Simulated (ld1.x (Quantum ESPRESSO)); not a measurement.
## Scattering properties, TM potential for Cu

- Element: copper (Cu)
- Generator: ld1.x (Quantum ESPRESSO) 7.5
- Type: norm-conserving Troullier–Martins (Kleinman–Bylander form)
- Functional: PBE
- Relativity: scalar-relativistic
- Frozen core: [Ne]
- Valence charge: 19
- Reference configuration: 3s2 3p6 3d10 4s0.5 4p0.5
- Partial waves: 3s (bound): rc 1.00 bohr; 3p (bound): rc 0.65 bohr; 3d (bound): rc 1.20 bohr
- Local potential: all-electron potential smoothed inside 0.75 bohr (lloc = -1)
- Core correction: Bessel-smoothed model core inside 0.50 bohr

Occupied shells without a wave of their own: 4p, 4s. They enter only through the test configuration that unscreens the potential, and ld1.x also counts them in the model core charge.

The phase is arctan(r·u′/u) with u = r·R(r), unwrapped; energies in Ry, scanned from -11 to 5 Ry. A pole is an energy at which the radial function vanishes at the test radius. The pseudo phase is shifted by a multiple of π to meet the all-electron one at the reference energy, and phase errors are pseudo minus all-electron; the curves can meet again beyond the range given. Levels narrower than the energy grid can be missing from the lists of poles.

Question: For each channel, where are the poles, and over which energies does the pseudopotential scatter like the atom?

Answer:

| channel | radius (bohr) | reference energy (Ry) | poles, all-electron | poles, pseudo | unbroken range about the reference energy with phases within 0.05 rad | phase error 1 Ry above the reference energy (rad) |
| --- | --- | --- | --- | --- | --- | --- |
| s | 1.30 | -8.51 | -7.59 | -7.59 | below 0.3 | -0.001 |
| p | 1.30 | -5.39 | -4.20 | -4.20 | the whole range | -0.000 |
| d | 1.30 | -0.45 | 1.28 | 1.31 | the whole range | +0.002 |

The potential misses its own reference levels by up to 0.3 eV. ld1.x takes every shell without a wave as core, so the model core holds the 4p, 4s electrons as well and exchange and correlation see them twice. This cancels in the reference configuration, but the file is broken for other ones, and its errors say nothing about a proper core correction.

Phases in the s channel:

```csv
E (Ry),all-electron,pseudo
-11.00,1.151,1.149
-10.52,1.075,1.073
-10.04,0.930,0.926
-9.56,0.558,0.553
-9.08,-0.459,-0.462
-8.60,-1.202,-1.202
-8.12,-1.450,-1.451
-7.64,-1.562,-1.563
-7.16,-1.626,-1.627
-6.68,-1.669,-1.671
-6.20,-1.701,-1.703
-5.72,-1.727,-1.730
-5.24,-1.749,-1.752
-4.76,-1.768,-1.773
-4.28,-1.787,-1.792
-3.80,-1.805,-1.811
-3.32,-1.822,-1.830
-2.84,-1.841,-1.850
-2.36,-1.859,-1.872
-1.88,-1.879,-1.895
-1.40,-1.901,-1.921
-0.92,-1.925,-1.950
-0.44,-1.952,-1.984
0.04,-1.982,-2.024
0.52,-2.017,-2.073
1.00,-2.057,-2.133
1.48,-2.105,-2.211
1.96,-2.163,-2.312
2.44,-2.235,-2.451
2.92,-2.324,-2.642
3.40,-2.438,-2.901
3.88,-2.583,-3.222
4.36,-2.765,-3.554
4.84,-2.986,-3.837
```

Timing: the run behind this took 2 s of wall time on one thread (processor not recorded).
